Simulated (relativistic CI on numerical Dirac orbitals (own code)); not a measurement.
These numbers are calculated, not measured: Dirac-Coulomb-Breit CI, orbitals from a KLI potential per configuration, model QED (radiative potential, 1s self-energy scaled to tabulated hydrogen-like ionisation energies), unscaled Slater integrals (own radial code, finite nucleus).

Configuration list (outside the closed core [Xe] 4f14): 5d10.5f.6s2, 5d10.5f2.6s, 5d10.5f.6s.6p, 5d10.6s2.6p, 5d10.5f.6s.6d, 5d10.6s.6p2, 5d10.6s2.5g, 5d9.5f2.6s2, 5d10.5f2.6d, 5d10.6s2.6d, 5d10.5f.6s.6f, 5d10.5f2.5g, 5d10.5f.6p.6d, 5d10.5f.6s.6g, 5d10.5f.6s.5g, 5d10.5f.5g.6p, 5d10.6s2.7s, 5d9.5f.6s2.5g, 5d10.6s2.6f, 5d10.6s.6p.6f, 5d10.5f.6s.7s, 5d10.6s.6d2, 5d10.5f3, 5d9.5f4, 5d10.5f.6p2, 5d10.6p3, 5d10.5g.6p2, 5d9.5f2.6p2, 5d10.5f2.6p, 5d9.5f3.6p, 5d10.6s.6p.6d, 5d10.6p2.6d, 5d10.6p.6d2, 5d10.6s.5g.6p, 5d10.5g.6p.6d. Double excitations out of closed p, d and f shells are left out; levels of such configurations are missing from the list, as are those of other unlisted configurations, and high levels can miss mixing partners. Some configurations lack a partner that the ground configuration has and come out too high, among them 5d10.6s2.7s, 5d9.5f.6s2.5g, 5d10.6s2.6f.

At this charge transitions that keep the count of f electrons are usually good to a few per cent. Terms inside the open d or f shell come out 10 to 20 % too wide with unscaled integrals. Levels that differ in their count of f electrons can be misplaced by several ten thousand cm⁻¹, since the correlation energy of f electrons is missing or only estimated; rates across such gaps can be off by orders of magnitude.

Outline of the computed level scheme of Lr XXIII. Lowest level of each configuration: 5d10.5f.6s2 2F°_5/2 at 0.0000 eV; 5d10.5f2.6s 4H_7/2 at 9.1981 eV; 5d10.5f3 4I°_9/2 at 23.0329 eV; 5d10.6s2.6p 2P°_1/2 at 25.1662 eV; 5d10.5f.6s.6p 4G_5/2 at 32.6590 eV.

Some strong electric-dipole decays among the lowest 45 levels: 5d10.5f.6s.6p 4G_5/2 → 5d10.5f.6s2 2F°_5/2 (4.7e+08 s⁻¹).

LS names give the leading component of a level, which can be under half, so a name can repeat, a term be missing and a line seem to break the LS rules.

The calculation behind this needed 16 s (wall time) on one thread of Intel Xeon Platinum 8259CL (Skylake/Cascade Lake). The host was shared, so the time is rough.
